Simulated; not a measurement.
## Molecular dynamics of CH7NSi2

Input file:

```yaml
crystal:
  periodic: [false, false, false]
  atoms:
    - { symbol: C, position_ang: [-1.161052, -0.048707, -0.558048] }
    - { symbol: Si, position_ang: [-0.287492, -0.349128, 1.097699] }
    - { symbol: "N", position_ang: [1.295041, -0.085665, 0.342779] }
    - { symbol: Si, position_ang: [0.514522, 0.359222, -1.442827] }
    - { symbol: H, position_ang: [-1.852948, 0.816327, -0.533645] }
    - { symbol: H, position_ang: [-1.700469, -0.921089, -0.976671] }
    - { symbol: H, position_ang: [-0.47539, -1.717149, 1.704302] }
    - { symbol: H, position_ang: [-0.5848, 0.670543, 2.173398] }
    - { symbol: H, position_ang: [2.222528, 0.125817, 0.722412] }
    - { symbol: H, position_ang: [1.500843, -0.778201, -0.886092] }
    - { symbol: H, position_ang: [0.594718, 1.870931, -1.622708] }
basis:
  gaussian: { orbitals: def2-SVP }
hamiltonian:
  xc: pbe
  dispersion: d4
md:
  timestep: 0.5
  n_steps: 200
  ensemble: nve
  temperature: 300.0
  initial_velocities: maxwell_boltzmann
  seed: 6254
```

Command:

```bash
$ dft run input.yaml --threads 2 --pin off --max-ram 3072MiB --backend cpu --events-out ev --progress --plain --runs-dir out
```

It starts at the highest image of a converged band. Of that band: The profile has 2 maxima (images 5, 7) with wells between them (image 6): this band takes more than one step, which may be the mechanism or a detour left from its start path. A vibrational analysis at the climbing image gives one clearly imaginary mode, 1364i cm⁻¹: a first-order saddle point.

Output, in part (step lines, the closing report, with atoms numbered from 0):

```
md step     0: t =     0.00 fs  T =   300.0 K  F+E_penalty+E_count = -18376.24232355 eV  E_kin = 0.349002 eV  conserved = -18375.89332156 eV  (30 SCF iters)
[... lines left out ...]
Total energy: -18376.97768158 eV, -675.3414734353 hartree
Atom 0 at    -1.300755    -0.164294    -0.491662 Å, force     1.254998    -0.342060    -0.127584 eV/Å
Atom 1 at    -0.314323    -0.315434     1.098877 Å, force    -0.098013     0.235380    -0.181314 eV/Å
Atom 2 at     1.361202    -0.239121     0.322438 Å, force    -1.205710     1.874921    -0.400387 eV/Å
Atom 3 at     0.572446     0.441449    -1.532105 Å, force    -1.786617     0.366637     0.993077 eV/Å
Atom 4 at    -2.053219     0.624253    -0.409000 Å, force    -0.358676     0.399927    -0.197258 eV/Å
Atom 5 at    -1.772503    -1.099991    -0.898021 Å, force     0.293881     0.364992     0.228403 eV/Å
Atom 6 at    -0.455372    -1.565055     1.986436 Å, force     0.244036     0.268928    -0.343139 eV/Å
Atom 7 at    -0.151831     0.872871     2.018125 Å, force    -0.489640    -0.017112    -0.079891 eV/Å
Atom 8 at     1.844842     0.699602     0.389581 Å, force     0.325978    -1.705894     0.652349 eV/Å
Atom 9 at     1.803917    -1.137374     0.263621 Å, force     1.414113    -0.338909    -0.173677 eV/Å
Atom 10 at     0.367630     1.952768    -0.823462 Å, force     0.405648    -1.106812    -0.370577 eV/Å
Dipole moment:     0.268564    -0.276480     0.484257 e Å
```

The steps, from the saved trajectory:

```csv
time (fs),T (K),potential energy less start (eV),conserved less start (meV/atom)
0.0,300,0.000,0.00
3.0,188,0.131,0.13
6.0,272,0.033,0.07
9.0,494,-0.226,-0.01
12.0,570,-0.310,0.37
15.0,976,-0.788,-0.12
18.0,994,-0.806,0.08
21.0,1303,-1.171,-0.36
24.0,1096,-0.928,-0.18
27.0,768,-0.543,0.12
30.0,768,-0.547,-0.18
33.0,548,-0.286,0.25
36.0,612,-0.363,0.02
39.0,665,-0.424,0.00
42.0,642,-0.396,0.14
45.0,623,-0.378,-0.16
48.0,505,-0.237,0.17
51.0,995,-0.812,-0.28
54.0,935,-0.741,-0.24
57.0,569,-0.310,0.22
60.0,903,-0.705,-0.29
63.0,1004,-0.823,-0.33
66.0,523,-0.258,0.15
69.0,505,-0.238,-0.01
72.0,736,-0.506,0.14
75.0,826,-0.613,-0.06
78.0,681,-0.443,0.06
81.0,670,-0.429,0.15
84.0,978,-0.792,-0.30
87.0,774,-0.550,0.08
90.0,806,-0.592,-0.32
93.0,757,-0.532,-0.09
96.0,895,-0.692,0.00
99.0,924,-0.728,-0.14
```

The run went to its last step. The conserved energy stayed within 0.4 meV per atom of its start (net change -0.37 meV per atom), so the integration is sound. The system heated up, since it started high on the potential surface and ran downhill. A run of 0.1 ps of so small a system gives no equilibrium averages. The orbitals stay closed-shell, which can raise the energy where a bond breaks towards radicals; this wasn't checked here.

The step under study would form N3–H10 and break Si4–H10. These pairs go: N3–H10 1.43 → 1.00 Å, Si4–H10 1.61 → 2.69 Å. In the last frame they stand as after the step (other bonds may differ from the relaxed reactants and products). It ends as one piece, CH7NSi2. Pairs count as bonded within 1.25 times the sum of covalent radii (0.12 Å more for H–H).

Last frame:

```xyz
11
Properties=species:S:1:pos:R:3
C -1.301 -0.164 -0.492
Si -0.314 -0.315 1.099
N 1.361 -0.239 0.322
Si 0.572 0.441 -1.532
H -2.053 0.624 -0.409
H -1.772 -1.100 -0.898
H -0.455 -1.565 1.986
H -0.152 0.873 2.018
H 1.845 0.700 0.390
H 1.804 -1.137 0.264
H 0.368 1.953 -0.824
```

The run took 4.9 min on 2 threads of Arm Neoverse V2, on a shared host, peak memory 0.13 GiB.
